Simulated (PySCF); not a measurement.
States of one metal complex from SC-NEVPT2 in the d shell, PySCF, above the ground state:

```csv
2S+1,degeneracy,energy / cm⁻¹,f (electric dipole)
3,1,0,–
3,3,5916,0
1,2,9353,–
3,3,9777,1.8e-03
1,3,15154,–
1,1,16166,–
3,3,16472,4.1e-03
1,3,18487,–
1,2,21896,–
1,3,23637,–
1,1,37571,–
```

Task: Which of these complexes, all computed at model or optimised geometries, gave the data?
A. [MoBr6]2- (d2, octahedral)
B. [NiF4]2- (d8, tetrahedral)
C. Ni(OH)2 (d8, linear)
D. [Ti(NCH)4]2+ (d2, tetrahedral)

Result: D. [Ti(NCH)4]2+ (d2, tetrahedral) has 3A2, then 3T2 at 5916, 1E at 9353 cm⁻¹ (NEVPT2). The others: Ni(OH)2 (d8, linear) has 3Bg, then 3Bg at 1309, 3Ag at 2538 cm⁻¹ (NEVPT2); [NiF4]2- (d8, tetrahedral) has 3B2 (from 3T1), then 3B1 (from 3T1) at 2265, 3A2 (from 3T1) at 3640 cm⁻¹ (NEVPT2); [MoBr6]2- (d2, octahedral) has 3T1g, then 1T2g at 7649, 1Eg at 7831 cm⁻¹ (NEVPT2).

The d shell alone is too small an active space for [MoBr6]2- (an active orbital has only 0.58 squared overlap with the free ion's shell): its levels, fitted parameters, g values and moments show what this model gives and aren't sound predictions.

On [Ti(NCH)4]2+: The geometry is a model, and the complex may not exist in this form.

Run times: 4 timed runs behind this (inputs of 5 to 13 atoms) took 3 s to 2.3 min of wall time each, on one thread of Arm Neoverse V1 or Arm Neoverse V2. The hosts were shared, so the times are rough.
